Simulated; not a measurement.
Reactions of `[CH3][Al]([NH2])[SiH2]F`.

Isolated molecules relaxed with PBE0-D4/def2-TZVP; ΔE leaves out vibrations. CCSD(T)/CBS adds triple-zeta CCSD(T) − MP2 to the extrapolated MP2 energy (def2 sets, frozen cores). This one scheme is used for every species. Functionals use def2-TZVPP. B3LYP here is the variant with VWN-RPA as its local correlation; programs differ in this. Elements past krypton have def2 core potentials. For Sn outer-core shells are correlated without core-valence functions, which leaves a few kJ/mol of doubt a bond. Each species was taken in one conformer, which may not be the lowest.

| reaction | r2SCAN-D4 (kcal/mol) | B3LYP-D4 (kcal/mol) | CCSD(T)/CBS(def2) (kcal/mol) |
| --- | --- | --- | --- |
| `[CH3][Al]([NH2])[SiH2]F` + `[AlH3]` → `[CH3][Al]([NH2])[AlH2]` + `F[SiH3]` | -1.2 | -0.7 | -2.4 |
| `[CH3][Al]([NH2])[SiH2]F` + `N[CH](F)[SnH3]` → `F[SiH2][CH](F)[SnH3]` + `[CH3][Al]([NH2])[NH2]` | -26.9 | -27.0 | -29.2 |
| `[CH3][Al]([NH2])[SiH2]F` + disilane → `[CH3][Al]([NH2])[SiH2][SiH3]` + `F[SiH3]` | -5.6 | -4.7 | -5.7 |
| `[CH3][Al]([NH2])[SiH2]F` + `C[Si](O)(O)F` → `O[Si](O)(F)[SiH2]F` + `[CH3][Al]([CH3])[NH2]` | 6.4 | 5.7 | 6.5 |
| `[CH3][Al]([NH2])[SiH2]F` + `C#CO` → `[CH3][Al]([NH2])[OH]` + `C#C[SiH2]F` | -64.7 | -64.3 | -68.9 |

Largest T1 diagnostic: 0.013, for `C#CO`.

Wall times of runs on species here: PBE0-D4/def2-TZVP vibrational analysis (11 runs), 6 s to 4.4 min each. They ran on 2 to 4 threads of various AMD EPYC and Arm Neoverse processors (where recorded), plus one NVIDIA H100 GPU for one of the runs. Some shared hosts and GPUs; development build.
